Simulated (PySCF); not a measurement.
The scaffold SiH2(OH)-X carries different groups X. Isolated molecules, 0 K electronic values unless said otherwise. One relaxed conformer stands for each flexible species; it need not be the lowest. Strings in code marks are SMILES.

The vertical ionisation energy (Delta-SCF) from two functionals at the same geometries (PBE0-D4/def2-TZVP), both in PySCF: PBE-D3(BJ)/def2-TZVP and PBE0-D4/def2-TZVP. Delta-SCF ions had no search for a lower state. 

```csv
species,PBE-D3(BJ)/def2-TZVP (eV)
X = H (`O[SiH3]`),10.90
"X = ethyl (`O[SiH2]CC` (C–C–Si–O torsion 178°, C–Si–O–H torsion 71°))",9.72
X = isopropyl,9.35
X = iodo (`[SiH2](O)I` (H–O–Si–I torsion 54°)),9.68
"X = acetyl (`CC(=O)[SiH2]O` (O–C–Si–O torsion 0°, C–Si–O–H torsion 0°))",9.13
X = hydroxymethyl (`OC[SiH2]O`),9.38
"X = methylsulfinyl (`C[S@](=O)[SiH2]O` (O–S–Si–O torsion -17°, S–Si–O–H torsion 14°))",8.93
"X = cyclopropyl (`O[SiH2]C1CC1` (H–O–Si–C torsion 56°, O–Si–C–C torsion -156°))",9.69
X = cyanomethyl,10.42
"X = thioformyl (`[SiH2](O)C=S` (H–O–Si–C torsion 0°, O–Si–C–S torsion 0°))",8.95
```

### Question
What does PBE0-D4/def2-TZVP give for each?

### Answer

- X = H (`O[SiH3]`): 11.25
- X = ethyl (`O[SiH2]CC` (C–C–Si–O torsion 178°, C–Si–O–H torsion 71°)): 10.14
- X = isopropyl: 9.75
- X = iodo (`[SiH2](O)I` (H–O–Si–I torsion 54°)): 9.91
- X = acetyl (`CC(=O)[SiH2]O` (O–C–Si–O torsion 0°, C–Si–O–H torsion 0°)): 9.36
- X = hydroxymethyl (`OC[SiH2]O`): 9.81
- X = methylsulfinyl (`C[S@](=O)[SiH2]O` (O–S–Si–O torsion -17°, S–Si–O–H torsion 14°)): 9.06
- X = cyclopropyl (`O[SiH2]C1CC1` (H–O–Si–C torsion 56°, O–Si–C–C torsion -156°)): 10.12
- X = cyanomethyl: 10.87
- X = thioformyl (`[SiH2](O)C=S` (H–O–Si–C torsion 0°, O–Si–C–S torsion 0°)): 9.09
Over these rows, drawn at random from the members with no instability flagged (it was tested for open shells, ions and some series alone), PBE minus PBE0-D4: mean -0.32 eV, from -0.44 eV to -0.13 eV.
